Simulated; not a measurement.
Task: Charge is removed step by step from the 5f up level of the thorium ion Th3+, starting from [Rn] 5f(up 1, down 0). All-electron calculation, scalar-relativistic Kohn-Sham, PBE, spin-polarised, spherical densities, finite nucleus; Fermi nuclear charge, rms radius 5.7848 fm. Program: a radial shooting solver on a logarithmic mesh with Libxc functionals. At the starting occupation the eigenvalue is -22.956 eV. Estimate the energy to remove one whole electron from this level, the eigenvalue at the end, and how far E(n) bends from a straight line.

Result: Delta-SCF 29.431 eV; final eigenvalue -36.052 eV; the deviation from the straight line is -1.639 eV at 0.5 electron removed, the largest on the grid computed. Slater's transition state (half an electron removed) gives 29.323 eV. Integrating minus the eigenvalue over the occupation (Janak's theorem) gives 29.383 eV. In this scalar-relativistic scheme the density is built from large components alone, so the theorem holds only approximately. The mean slope of the eigenvalue, de/dn, is 13.1 eV per electron. Ionisation energy of Th3+ in the NIST Atomic Spectra Database: 28.65 eV (measured).

Beside tabulated values, note that scalar-relativistic runs lack spin-orbit coupling.

Time and hardware: 9 timed runs behind this took 0.31 to 0.32 s of wall time each (median 0.31 s), on one thread (processor not recorded).
